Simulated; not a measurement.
All-electron atom: Md in [Rn] 5f13 7s2 (the NIST ground configuration).

Calculated with a radial shooting solver on a logarithmic mesh with Libxc functionals: Dirac Kohn-Sham, PBE, spin-unpolarised, spherical densities, finite nucleus; open shells are shared between the two j in proportion to 2j + 1; Fermi nuclear charge, rms radius 5.89 fm (estimated from 0.836 A^(1/3) + 0.57 fm).

Energy parts (hartree):
| part | energy |
|---|---|
| total | -35811.1428 |
| kinetic | 46423.3776 |
| electron-nucleus | -94848.0628 |
| Hartree | 13185.5491 |
| exchange-correlation | -572.0066 |

Orbitals (lengths in bohr, moments of r in powers of bohr; <r^-3> diverges for s and p1/2):
orbital     occ.  eigenvalue (hartree)  <r^-3>      <r>      <r^2>
1s1/2          2             -5356.720       -  0.01181  0.0001990
2s1/2          2             -1037.791       -  0.04866   0.002882
2p1/2          2             -1005.705       -  0.03877   0.001934
2p3/2          4             -779.3922   49880  0.05031   0.003088
3s1/2          2             -269.4244       -   0.1274    0.01874
3p1/2          2             -254.3478       -   0.1188    0.01663
3p3/2          4             -200.9436   12900   0.1394    0.02264
3d3/2          4             -177.2135    2318   0.1196    0.01678
3d5/2          6             -167.0334    1678   0.1255    0.01835
4s1/2          2             -72.12304       -   0.2746    0.08529
4p1/2          2             -65.05041       -   0.2712    0.08393
4p3/2          4             -50.48883    3585   0.3103     0.1094
4d3/2          4             -39.33094   616.8   0.3037     0.1062
4d5/2          6             -36.76068   433.0   0.3148     0.1139
4f5/2          6             -22.05701   112.9   0.2970     0.1025
4f7/2          8             -21.33876   104.2   0.3023     0.1060
5s1/2          2             -16.57471       -   0.5568     0.3469
5p1/2          2             -13.62678       -   0.5726     0.3685
5p3/2          4              -9.82554   929.0   0.6546     0.4813
5d3/2          4              -5.51172   137.5   0.7141     0.5794
5d5/2          6              -4.95171   94.45   0.7421     0.6259
5f5/2    5.57143              -0.23785   13.10    1.069      1.430
5f7/2    7.42857              -0.15924   11.55    1.119      1.592
6s1/2          2              -2.25312       -    1.233      1.701
6p1/2          2              -1.37597       -    1.376      2.136
6p3/2          4              -0.80631   125.5    1.675      3.187
7s1/2          2              -0.15049       -    3.811      16.61

The highest occupied level is 7s1/2 at -4.095 eV. The electron density at the nucleus is 1.328e+07 e/bohr^3. For comparison, the ionisation energy in NIST's Atomic Spectra Database is 6.6 eV (semi-empirical). In exact Kohn-Sham theory the highest level is minus the ionisation energy, but local and semilocal functionals leave it too shallow, through self-interaction and a potential that decays too fast; potentials with the right tail come closer. Summed over all electrons, <r^2> = 86.57 bohr^2, which gives a Langevin (diamagnetic) susceptibility term of -68.6 x 10^-6 cm^3/mol.

Beside tabulated values, note that spin-unpolarised runs miss the spin-polarisation part of the exchange energy of open shells.

Cost: the run behind this took 0.28 s on one thread of Arm Neoverse N1. The host was shared with other jobs.
